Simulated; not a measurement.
Program: an electronic-structure code. Geometries: PBE0-D4/def2-TZVP. ΔE: electronic, gas phase. CCSD(T)/CBS is the MP2 limit (def2-TZVPP, def2-QZVPP) plus CCSD(T) − MP2 in def2-TZVPP, frozen cores. DFT in def2-TZVPP. For Ga outer-core shells are correlated without core-valence functions, which leaves a few kJ/mol of doubt a bond. Scalar relativity is left out up to krypton.

`[CH3][Ga]([F])[SiH3]` + `[SiH3]B1C[SiH2]1` → `[SiH3]B1C[SiH]1[SiH3]` + `[CH3][GaH][F]`  (formal exchange of groups at the Si–Ga bond)

Problem. Is it downhill or uphill in electronic energy at CCSD(T)/CBS, and by how much? (Best estimate.)

Solution. Computed: Uphill: ΔE = +0.08 eV.

Problem. What do these levels give: ωB97X-V, B2PLYP, PBE, CCSD/def2-TZVPP, SCS-MP2/def2-QZVPP, HF/CBS(def2)? (An estimate is asked.)

Solution. The calculation gave: ωB97X-V 0.07, B2PLYP 0.10, PBE 0.09, CCSD/def2-TZVPP 0.09, SCS-MP2/def2-QZVPP 0.08, HF/CBS(def2) 0.09 eV.

Largest T1 diagnostic among the species: 0.015.

The D4 term adds −0.04 eV with B3LYP and −0.02 eV with PBE0; it sums over pairs of atoms, weighted by their polarisabilities, and B3LYP, whose exchange is more repulsive, gets the larger term.

B3LYP here is the variant with VWN-RPA as its local correlation; programs differ in this.

Wall-clock times of runs on species here (7 to 14 atoms): PBE0-D4/def2-TZVPP single point (4 runs), 1.3 to 4.1 s each; CCSD(T)/def2-TZVPP single point (4 runs), 24 s to 13 min each. They ran on 2 to 4 threads of Arm Neoverse V2 (where recorded). Some hosts were shared, so the times are rough. The program was a development build.
